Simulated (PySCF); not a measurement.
Simulated C 1s region for (H2Ga-mu-CCH)2 (C4H6Ga2), binding energy against the vacuum level.

Every computed line was given a Gaussian of 0.8 eV full width at half maximum and an area set by the number of equivalent atoms; the highest printed point is 100. The calculation used delta-SCF UKS SCAN, pcX-2 on the ionised atom, pcseg-1 elsewhere, spin-free X2C (PySCF 2.14.0).

(binding energy (eV), intensity): (289.3, 0), (289.4, 1), (289.5, 2), (289.6, 4), (289.7, 7), (289.8, 13), (289.9, 22), (290.0, 35), (290.1, 50), (290.2, 67), (290.3, 83), (290.4, 94), (290.5, 100), (290.6, 98), (290.7, 89), (290.8, 75), (290.9, 58), (291.0, 42), (291.1, 28), (291.2, 17), (291.3, 10), (291.4, 5), (291.5, 2), (291.6, 1), (291.7, 0), (291.8, 0)

Problem. Count the maxima, the lines and the sites behind this envelope.

Solution. The curve has 1 maximum (at 290.5 eV). Under it lie 2 lines from 2 inequivalent carbon sites. At this width some lines have no maximum of their own.

Problem. Decompose the envelope and assign each component. Bonds: Ga1–C4, Ga1–C9, C4–C5, C4–Ga6, Ga6–C9, C9–C10. Hydrogens: H2, H3 on Ga1; H11 on C5; H7, H8 on Ga6; H12 on C10.

Solution. 
```json
{"position (eV)": "290.41", "relative area": "2", "line": "C 1s", "atoms": "C4/C9", "environment": "carbon bonded to C and 2 Ga"}
{"position (eV)": "290.64", "relative area": "2", "line": "C 1s", "atoms": "C5/C10", "environment": "carbon bonded to C and H"}
```

Problem. What are the centre and the root-mean-square width of the whole band?

Solution. The area-weighted mean of the lines is 290.52 eV. Their own spread about it is 0.11 eV (rms) and each Gaussian has σ = 0.8/2.355 = 0.34 eV; the variances add, which gives 0.36 eV.

Problem. Above which line width would these two lines show one maximum?

Solution. Two equal Gaussians merge once their distance is under 2σ = FWHM/1.177. With 0.23 eV between them that is a full width over 0.27 eV.

The 2 C 1s values lie within 0.23 eV of each other; Gaussian lines of 0.5 eV full width would blend them into one maximum.

No satellites, vibrations or lifetime broadening are included. One atom of each set of topologically equivalent atoms was ionised and stands for the set; in this conformer not all members are related by symmetry, and their own values weren't computed. The unrestricted hole states depart most from a pure doublet (⟨S²⟩ = 0.75; over 0.85 named) for C 1s of C4/C9 (0.87) and C 1s of C5/C10 (0.87), which makes these values less certain. Isolated species at its PBE0-D3(BJ)/def2-SVP geometry (one conformer only).

The run took 21 s of wall time on an Arm Neoverse V1 with one thread, shared host with 32 logical CPUs at a one-minute load of 33, and the process peaked at 0.53 GiB of memory.
